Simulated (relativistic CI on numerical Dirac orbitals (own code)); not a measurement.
Radial Dirac CI calculation of Fm²⁺: levels, rates and radial parameters.

Command:

```sh
python run_levels.py task.json out
```

Input:

```
atom Fm  Z=100  charge=2  electrons=98
nucleus A=257  rms_radius_fm=5.8852
hamiltonian dirac-coulomb  breit=on  qed=on  c_scale=1
orbitals kli  potential=per-configuration
slater_scale 0.85
correlation p86
mixing on
configurations
  [Rn] 5f12
  [Rn] 5f11 7s
  [Rn] 5f11 6d
  [Rn] 5f10 6d2
  [Rn] 5f11 7p
  [Rn] 5f10 7s2
  [Rn] 5f10 6d 7s
  [Rn] 5f11 8s
  [Rn] 5f11 6f
  [Rn] 5f11 7d
  [Xe] 4f14 5d10 5f12 6s2 6p5 6d
  [Rn] 5f11 8p
  [Rn] 5f10 7s 7p
  [Rn] 5f10 6d 7p
  [Rn] 5f11 9s
  [Rn] 5f11 8d
  [Rn] 5f11 9p
  [Rn] 5f11 7f
  [Rn] 5f11 5g
  [Xe] 4f14 5d10 5f14 6s2 6p4
end
```

Hardware: one thread of Intel Xeon 6975P-C, on a shared host. Rates were computed among at most 500 levels.

How large is the problem, and how long does it take?

17636 determinants at the lowest M give 17636 levels; 213 SCF iterations in all; about 58 s of CPU and 1.1 GiB at the peak.
